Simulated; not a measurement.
Reactions of `CO[SiH](Cl)O[SiH3]`.

Computed with an electronic-structure code on PBE0-D4/def2-TZVP structures; ΔE is electronic, products minus reactants. CCSD(T)/CBS is the MP2 limit (def2-TZVPP, def2-QZVPP) plus CCSD(T) − MP2 in def2-TZVPP, frozen cores. This one scheme is used for every species. Functionals use def2-TZVPP. For Ge outer-core shells are correlated without core-valence functions, which leaves a few kJ/mol of doubt a bond. Scalar relativity is left out up to krypton. One conformer a species, not always the lowest.

```csv
reaction,B2PLYP (eV),ωB97X-V (eV),PBE0-D4 (eV),HF/CBS(def2) (eV),CCSD(T)/CBS(def2) (eV)
`CO[SiH](Cl)O[SiH3]` + CH₄ → `CO[SiH](C)Cl` + `O[SiH3]`,1.38,1.34,1.28,1.56,1.36
`CO[SiH](Cl)O[SiH3]` + HCl → `CO[SiH](Cl)Cl` + `O[SiH3]`,0.28,0.26,0.21,0.41,0.29
`CO[SiH](Cl)O[SiH3]` + H₂ → `CO[SiH2]O[SiH3]` + HCl,0.95,0.98,0.99,0.85,1.00
`CO[SiH](Cl)O[SiH3]` + H₂S → `[SiH3]O[SiH](S)Cl` + CH₃OH,0.62,0.59,0.48,0.77,0.58
`CO[SiH](Cl)O[SiH3]` + `O[Si]1(O)CO1` → `O[Si]1(O[SiH3])CO1` + `CO[SiH](O)Cl`,0.01,0.01,0.01,0.01,0.01
`CO[SiH](Cl)O[SiH3]` + `CC[SiH2]C#N` → `CO[SiH](Cl)C#N` + `CC[SiH2]O[SiH3]`,0.31,0.32,0.32,0.34,0.32
`CO[SiH](Cl)O[SiH3]` + `C#CS` → `C#CS[SiH3]` + `CO[SiH](O)Cl`,0.48,0.46,0.35,0.70,0.46
`CO[SiH](Cl)O[SiH3]` + CH₃SH → `CO[SiH](Cl)SC` + `O[SiH3]`,0.77,0.74,0.63,1.03,0.73
`CO[SiH](Cl)O[SiH3]` + `[OH][GeH2][O][SiH3]` → `[SiH3][O][GeH2][O][SiH3]` + `CO[SiH](O)Cl`,0.04,0.04,0.03,0.06,0.04
`CO[SiH](Cl)O[SiH3]` + H₂O → `CO[SiH](O)Cl` + `O[SiH3]`,0.16,0.18,0.19,0.23,0.23
```

Largest T1 diagnostic: 0.013, for `C#CS`.

Wall-clock times of runs on species here (2 to 15 atoms): PBE0-D4/def2-TZVPP single point (24 runs), 0.05 to 11 s each on 2 to 8 threads, plus one NVIDIA H100 GPU for 4 of the runs; PBE0-D4/def2-TZVP vibrational analysis (17 runs), 0.15 s to 3.3 min each on 2 to 8 threads. They ran on various AMD EPYC, Arm Neoverse and Intel Xeon processors (where recorded). Some hosts and some GPUs were shared, and the program was a development build.
